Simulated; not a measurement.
One group Y is varied and pulled off as a radical: Y-Sn(N(CH3)2)3. All species are isolated molecules in the gas phase. Each species was relaxed from one start; no search for lower structures was made at this level. In the def2 sets, heavy atoms carry core potentials. Strings in code marks are SMILES.

The vertical ionisation energy (Delta-SCF) from two functionals at the same geometries (PBE0-D3(BJ)/def2-SVP), both: PBE-D3(BJ)/def2-SVP and PBE0-D3(BJ)/def2-SVP.

```json
[
 {"species": "Y = methyl (`C[N](C)[Sn]([CH3])([N](C)C)[N](C)C`)", "PBE-D3(BJ)/def2-SVP (eV)": "6.54", "PBE0-D3(BJ)/def2-SVP (eV)": "7.09"},
 {"species": "Y = isopropyl (`C[CH](C)[Sn]([N](C)C)([N](C)C)[N](C)C`)", "PBE-D3(BJ)/def2-SVP (eV)": "6.39", "PBE0-D3(BJ)/def2-SVP (eV)": "6.91"},
 {"species": "Y = n-butyl (`[N](C)([Sn]([CH2]CCC)([N](C)C)[N](C)C)C`)", "PBE-D3(BJ)/def2-SVP (eV)": "6.46", "PBE0-D3(BJ)/def2-SVP (eV)": "7.01"},
 {"species": "Y = tert-butyl (`C[N](C)[Sn]([N](C)C)([N](C)C)[C](C)(C)C`)", "PBE-D3(BJ)/def2-SVP (eV)": "6.41", "PBE0-D3(BJ)/def2-SVP (eV)": "6.96"},
 {"species": "Y = vinyl (`C=[CH][Sn]([N](C)C)([N](C)C)[N](C)C`)", "PBE-D3(BJ)/def2-SVP (eV)": "6.50", "PBE0-D3(BJ)/def2-SVP (eV)": "7.02"},
 {"species": "Y = allyl (`C=C[CH2][Sn]([N](C)C)([N](C)C)[N](C)C`)", "PBE-D3(BJ)/def2-SVP (eV)": "6.44", "PBE0-D3(BJ)/def2-SVP (eV)": "6.96"}
]
```

Over these rows, drawn at random from the members with no instability flagged (it was tested for open shells, ions and some series alone), PBE minus PBE0-D3(BJ): mean -0.54 eV, from -0.55 eV to -0.51 eV.
